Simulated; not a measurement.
Gas-phase electronic energies from the program, PBE0-D4/def2-TZVP geometries. CCSD(T)/CBS adds triple-zeta CCSD(T) − MP2 to the extrapolated MP2 energy (def2 sets, frozen cores). This one scheme is used for every species. DFT in def2-TZVPP. B3LYP here is the variant with VWN-RPA as its local correlation; programs differ in this. For Br outer-core shells are correlated without core-valence functions, which leaves a few kJ/mol of doubt a bond. Scalar relativity is left out up to krypton. Each species was taken in one conformer, which may not be the lowest.

Reaction (ligand exchange at the Si–O bond): `CO[Si](C)(O)Br` + NH₃ → `CO[Si](C)(N)Br` + H₂O

`CO[Si](C)(O)Br`:

Z-matrix (Å, degrees):
```
C
O 1 1.409
H 1 1.094 2 111.2
H 1 1.095 2 111.3 3 -121.5
H 1 1.091 2 108.0 3 119.5
Si 2 1.627 1 126.9 3 55.7
O 6 1.626 2 108.2 1 -170.1
C 6 1.842 2 114.3 1 69.1
Br 6 2.242 2 107.0 1 -51.6
H 7 0.959 6 117.9 2 55.6
H 8 1.091 6 110.5 2 -178.9
H 8 1.093 6 109.8 2 61.2
H 8 1.092 6 110.8 2 -59.0
```

NH₃:

Cartesian coordinates in Å:
```
N 0.059 -0.021 0.275
H 0.606 -0.669 -0.278
H -0.916 -0.217 0.082
H 0.251 0.907 -0.079
```

`CO[Si](C)(N)Br`:

```xyz
14

C    -1.572    1.178   -1.064
O    -0.362    0.453   -1.039
Si    0.400   -0.022    0.322
C     1.916   -0.908   -0.250
N    -0.622   -0.887    1.370
Br    0.974    1.781    1.525
H    -1.964    1.150   -2.081
H    -1.403    2.221   -0.779
H    -2.312    0.744   -0.384
H     2.499   -0.278   -0.923
H     1.637   -1.818   -0.789
H     2.540   -1.188    0.600
H    -0.758   -0.618    2.328
H    -0.972   -1.807    1.163
```

H₂O:

Cartesian coordinates in Å:
```
O -0.266 0.111 -0.261
H -0.104 0.491 0.605
H 0.370 -0.602 -0.344
```

Q: Is it downhill or uphill in electronic energy at CCSD(T)/CBS, and by how much? (An estimate is asked.)

A: The calculation gave: Uphill: ΔE = +0.46 eV.

Q: What do these levels give: B3LYP-D4, ωB97M-V, B2PLYP, B3LYP, HF/def2-TZVPP, MP2/def2-TZVPP, SCS-MP2/def2-TZVPP, CCSD/def2-TZVPP, CCSD(T)/def2-TZVPP, HF/def2-QZVPP, MP2/def2-QZVPP, SCS-MP2/def2-QZVPP? (Best estimate.)

A: the program gave: B3LYP-D4 0.49, ωB97M-V 0.48, B2PLYP 0.51, B3LYP 0.53, HF/def2-TZVPP 0.56, MP2/def2-TZVPP 0.47, SCS-MP2/def2-TZVPP 0.49, CCSD/def2-TZVPP 0.49, CCSD(T)/def2-TZVPP 0.48, HF/def2-QZVPP 0.56, MP2/def2-QZVPP 0.45, SCS-MP2/def2-QZVPP 0.48 eV.

Largest T1 diagnostic among the species: 0.010.

The D4 term adds −0.04 eV with B3LYP and −0.02 eV with PBE0; it sums over pairs of atoms, weighted by their polarisabilities, and B3LYP, whose exchange is more repulsive, gets the larger term. In def2-TZVPP, CCSD(T) changes the Hartree–Fock value by −0.07 eV (the triples alone add −0.01 eV) and MP2 changes it by −0.09 eV.

Wall-clock times of runs on species here (3 to 14 atoms): B97M-V/def2-TZVPP single point (2 runs), 0.55 to 1.2 s each on 2 threads; B3LYP-D4/def2-TZVPP single point (4 runs), 0.25 to 11 s each on 2 threads, plus one NVIDIA H100 GPU for 2 of the runs; wB97M-V/def2-TZVPP single point (4 runs), 0.55 to 14 s each on 2 threads, plus one NVIDIA H100 GPU for 2 of the runs; CCSD(T)/def2-QZVPP single point (2 runs), 1.4 to 10 s each on 2 threads; CCSD(T)/def2-TZVPP single point (4 runs), 0.3 to 16 s each on 2 threads, plus one NVIDIA H100 GPU for 2 of the runs; PBE0-D4/def2-TZVP relaxation (4 runs), 0.8 to 51 s each on 2 threads, plus one NVIDIA H100 GPU for 2 of the runs. The processor was AMD EPYC 7R13 (where recorded). Some hosts and some GPUs were shared, and the program was a development build.
